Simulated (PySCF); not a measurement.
Fm⁸⁸⁺: ionisation energy

Fm⁸⁸⁺ [Ne] 3s2 → Fm⁸⁹⁺ [Ne] 3s1 [3s1/2^1, M_J = 1/2], as a difference of total energies. All numbers are calculated (PySCF 2.14, the two-component X2C-1e Hamiltonian, in an uncontracted even-tempered set (17 s from 40 bohr⁻², ratio 2.4; 15 p from 52 bohr⁻², ratio 2.4; 4 d from 170 bohr⁻², ratio 2.6; 4 f from 250 bohr⁻², ratio 2.6)). Correlated levels: 1s2 frozen; the 50 highest virtual spinors dropped. "Screened" scales the spin-orbit matrix elements by Boettger's factors to mimic the two-electron term; Breit and QED terms are absent.

| method | ionisation energy (eV) |
| --- | --- |
| GHF (spin-free) | 14866.1 |
| GMP2 (spin-free) | 14869.0 |
| GHF (screened spin-orbit) | 14861.4 |
| GMP2 (screened spin-orbit) | 14865.5 |

**Question.** How much does correlation contribute at GMP2 (screened spin-orbit)?

**Answer.** 14865.5 − (14861.4) = 4.1 eV, measured against GHF (screened spin-orbit).

Breit and QED terms and the two-electron picture change are absent.

For comparison: 14800 ± 300 eV (theoretical estimate listed by NIST; NIST Atomic Spectra Database, ionization energies).
